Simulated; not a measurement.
The lutetium ion Lu+, configuration [Xe] 4f14 6s2 (the NIST ground configuration). All-electron calculation, scalar-relativistic Kohn-Sham, BLYP, spin-polarised, spherical densities, point nucleus. Program: a radial shooting solver on a logarithmic mesh with Libxc functionals.

Local quantities along the radius. ELF = 1/(1 + alpha^2) is the electron localisation function; alpha = (tau - tau_W)/tau_unif compares the Pauli kinetic energy density with that of the uniform gas (summed over spins). tau is taken from the large components.

```
   r/bohr * ELF (the largest magnitude, 0.999, reaches the edge; | marks zero)
0.0007083 |                                                      *
  0.00096 |                                                      *
 0.001301 |                                                      *
 0.001763 |                                                      *
  0.00239 |                                                      *
 0.003239 |                                                      *
 0.004425 |                                                      *
 0.005997 |                                                      *
 0.008127 |                                                     *
  0.01101 |                                                    *
  0.01493 |                                             *
  0.02023 |                            *
  0.02742 |                 *
  0.03716 |                        *
  0.05036 |                                      *
  0.06825 |                                      *
  0.09324 |                     *
   0.1264 |                       *
   0.1713 |                                      *
   0.2321 |                              *
   0.3146 |              *
   0.4263 |                                   *
   0.5778 |                                   *
    0.783 |                    *
    1.061 |                       *
    1.438 |                             *
    1.949 |             *
    2.663 |         *
    3.609 |                                          *
    4.891 |                                                     *
    6.629 |                                                      *
    8.984 |                                                      *
```

On this mesh the ELF has minima near r = 0.027, 0.11, 0.31, 0.91, 2.3 bohr, which separate the shells, and maxima near 0.059 (0.74), 0.17 (0.71), 0.50 (0.71), 1.4 (0.55).

Run time: the calculation behind this took 0.43 s (wall time) on one thread (processor not recorded).
